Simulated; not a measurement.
Lv, configuration [Rn] 5f14 6d10 7s2 7p4 (a chosen configuration; the ground configuration is not known).

All-electron calculation, Dirac Kohn-Sham, exchange-only B88, spin-unpolarised, spherical densities, finite nucleus; open shells fill j = l - 1/2 first; Fermi nuclear charge, rms radius 6.12 fm (estimated from 0.836 A^(1/3) + 0.57 fm). Program: a radial shooting solver on a logarithmic mesh with Libxc functionals.

Energy parts (eV):
| part | energy |
|---|---|
| total | -1421383.12 |
| kinetic | 2120238.03 |
| electron-nucleus | -4020345.80 |
| Hartree | 499198.77 |
| exchange | -20474.13 |

Orbitals (lengths in bohr, moments of r in powers of bohr; <r^-3> diverges for s and p1/2):
\begin{tabular}{lrrrrrr}
orbital & occ. & eigenvalue (eV) & <r^-3> & <r^4> & <1/r> & <r> \\ \hline
1s1/2 & 2 & -210992.5 & - & 4.950e-08 & 204.4 & 0.009154 \\
2s1/2 & 2 & -43651.02 & - & 5.759e-06 & 55.60 & 0.03748 \\
2p1/2 & 2 & -42725.64 & - & 2.895e-06 & 57.03 & 0.02864 \\
2p3/2 & 4 & -29404.50 & 85130 & 9.977e-06 & 30.00 & 0.04280 \\
3s1/2 & 2 & -11799.02 & - & 0.0002101 & 19.23 & 0.1000 \\
3p1/2 & 2 & -11306.74 & - & 0.0001660 & 19.46 & 0.09192 \\
3p3/2 & 4 & -8065.536 & 23560 & 0.0004036 & 12.29 & 0.1172 \\
3d3/2 & 4 & -7256.112 & 4280 & 0.0002406 & 12.19 & 0.09963 \\
3d5/2 & 6 & -6729.528 & 2751 & 0.0002987 & 11.21 & 0.1063 \\
4s1/2 & 2 & -3435.510 & - & 0.003929 & 8.117 & 0.2148 \\
4p1/2 & 2 & -3185.149 & - & 0.003720 & 8.098 & 0.2096 \\
4p3/2 & 4 & -2250.649 & 7028 & 0.007928 & 5.671 & 0.2552 \\
4d3/2 & 4 & -1853.604 & 1258 & 0.007401 & 5.504 & 0.2462 \\
4d5/2 & 6 & -1709.104 & 777.0 & 0.008813 & 5.154 & 0.2579 \\
4f5/2 & 6 & -1189.543 & 213.9 & 0.006996 & 4.946 & 0.2368 \\
4f7/2 & 8 & -1146.528 & 192.1 & 0.007585 & 4.816 & 0.2423 \\
5s1/2 & 2 & -927.0398 & - & 0.05538 & 3.753 & 0.4224 \\
5p1/2 & 2 & -811.5547 & - & 0.05921 & 3.669 & 0.4270 \\
5p3/2 & 4 & -536.8164 & 2061 & 0.1239 & 2.730 & 0.5146 \\
5d3/2 & 4 & -366.6849 & 337.8 & 0.1580 & 2.532 & 0.5396 \\
5d5/2 & 6 & -328.8757 & 204.1 & 0.1892 & 2.387 & 0.5647 \\
6s1/2 & 2 & -186.0365 & - & 0.8755 & 1.701 & 0.8447 \\
6p1/2 & 2 & -141.8980 & - & 1.109 & 1.598 & 0.8906 \\
5f5/2 & 6 & -125.7848 & 43.78 & 0.3494 & 2.044 & 0.6348 \\
5f7/2 & 8 & -117.2562 & 38.69 & 0.3841 & 1.991 & 0.6496 \\
6p3/2 & 4 & -79.2058 & 442.1 & 2.704 & 1.196 & 1.109 \\
6d3/2 & 4 & -26.9211 & 51.31 & 7.136 & 0.9567 & 1.365 \\
6d5/2 & 6 & -21.3891 & 29.11 & 9.618 & 0.8877 & 1.462 \\
7s1/2 & 2 & -19.1581 & - & 29.61 & 0.6585 & 1.989 \\
7p1/2 & 2 & -8.8778 & - & 69.56 & 0.5434 & 2.389 \\
7p3/2 & 2 & -2.9334 & 31.49 & 402.0 & 0.3557 & 3.565 \\
\end{tabular}

The highest occupied level is 7p3/2 at -2.933 eV. The density falls to 0.001 e/bohr^3 at r = 4.89 bohr. The electron density at the nucleus is 5.053e+07 e/bohr^3.

The calculation behind this took 0.26 s on one thread (processor not recorded).
